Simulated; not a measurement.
Minus the highest occupied eigenvalue as an estimate of the ionisation energy, Au to Au19+. The LB94 potential has the -1/r tail that LDA and GGA lack but no energy functional. Method: scalar-relativistic Kohn-Sham, LB94 model potential, spin-polarised, spherical densities, finite nucleus; open shells are filled with parallel spins first (spin-orbit coupling, left out, can overturn this in heavy ions); Fermi nuclear charge, rms radius 5.4371 fm; computed with a radial shooting solver on a logarithmic mesh with Libxc functionals.

species	configuration	HOMO	-e(HOMO) (eV)	<r> (bohr)	IE, NIST (eV)	kind
Au	[Xe] 4f14 5d10 6s1	6s up	10.923	2.71	9.226	exp.
Au+	[Xe] 4f14 5d10	5d	22.052	1.56	20.20	exp.
Au2+	[Xe] 4f14 5d9	5d down	34.687	1.49	30	theory
Au3+	[Xe] 4f14 5d8	5d down	48.493	1.43	45	theory
Au4+	[Xe] 4f14 5d7	5d down	63.334	1.37	60	theory
Au5+	[Xe] 4f14 5d6	5d down	79.154	1.33	74	theory
Au6+	[Xe] 4f14 5d5	5d up	96.851	1.30	94	theory
Au7+	[Xe] 4f14 5d4	5d up	114.01	1.27	112	theory
Au8+	[Xe] 4f14 5d3	5d up	131.86	1.24	130	theory
Au9+	[Xe] 4f14 5d2	5d up	150.38	1.21	149	theory
Au10+	[Xe] 4f14 5d1	5d up	169.57	1.18	168	semi-emp.
Au11+	[Xe] 4f14	5p	255.05	0.985	248	semi-emp.
Au12+	[Kr] 4d10 4f14 5s2 5p5	5p down	278.18	0.970	275	theory
Au13+	[Kr] 4d10 4f14 5s2 5p4	5p down	301.91	0.956	299	theory
Au14+	[Kr] 4d10 4f14 5s2 5p3	5p up	326.95	0.948	324	theory
Au15+	[Kr] 4d10 4f14 5s2 5p2	5p up	351.35	0.936	365	theory
Au16+	[Kr] 4d10 4f14 5s2 5p1	5p up	376.30	0.923	392	theory
Au17+	[Kr] 4d10 4f14 5s2	4f	460.23	0.476	433	theory
Au18+	[Kr] 4d10 4f13 5s2	5s down	493.34	0.826	487	theory
Au19+	[Kr] 4d10 4f12 5s2	5s down	525.27	0.814	520	theory

Reference values: NIST Atomic Spectra Database (exp. = measured, semi-emp. = semi-empirical, theory = theoretical value adopted there). Open shells are spherical and high-spin; term and fine-structure splittings are not resolved. Spin-orbit splitting is averaged out at the scalar-relativistic level.

Timing: 20 timed runs behind this took 0.3 to 5.6 s of wall time each (median 0.34 s), on one thread (processor not recorded).
